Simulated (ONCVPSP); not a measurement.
# PBEsol ONCV dataset for francium (Fr), scalar-relativistic all-electron reference.

ONCVPSP 4.0.1 input, shortened (lines: element, Z, core and valence counts, functional; n l f; lmax; l rc ep ncon nbas qcut; lloc lpopt rc5 dvloc0; l nproj debl; icmod fcfact rcfact), PBEsol, scalar-relativistic:

```
  Fr 87.00   13    3  -116133      upf
    1    0    2.00
    2    0    2.00
    2    1    6.00
    3    0    2.00
    3    1    6.00
    3    2   10.00
    4    0    2.00
    4    1    6.00
    4    2   10.00
    4    3   14.00
    5    0    2.00
    5    1    6.00
    5    2   10.00
    6    0    2.00
    6    1    6.00
    7    0    1.00
    2
    0    2.60    0.00    4    8    5.50
    1    3.50    0.00    3    6    3.60
    2    3.65    0.15    3    7    2.40
    4    2    2.15    6.00
    0    2    1.00
    1    3    3.40
    2    1    1.00
    3    2.25    1.45
```

In the d channel the program set the typed energies aside and used 0.050 Ha.

All-electron outer shells of the reference configuration (PBEsol, scalar-relativistic, ld1.x):

| shell | level (eV) | outermost node (bohr) | outermost maximum (bohr) |
| --- | --- | --- | --- |
| 6s | -28.53 | 0.88 | 1.58 |
| 6p | -12.24 | 1.01 | 1.93 |
| 7s | -2.17 | 2.12 | 4.58 |

What the tests gave:

| Item | Value |
| --- | --- |
| Cutoffs needed | 9.0 Ha and 11 Ha (the cutoffs (Ha) at which the residual kinetic energy of the hardest occupied pseudo-wave falls to 1 and 0.1 mHa per electron) |
| Ghost test | no bound ghost flagged; GHOST(+) flagged for s at 186.5 eV |
| Largest excitation error | -41 meV (all-electron minus pseudo) for 6s2 6p5 7s1, out of 4 test configurations |
| rms error of d²Exc/dni dnj | 4.93 mHa without and 1.29 mHa with the model core |

Generation and tests took about 6.2 s on one core of a shared server CPU.
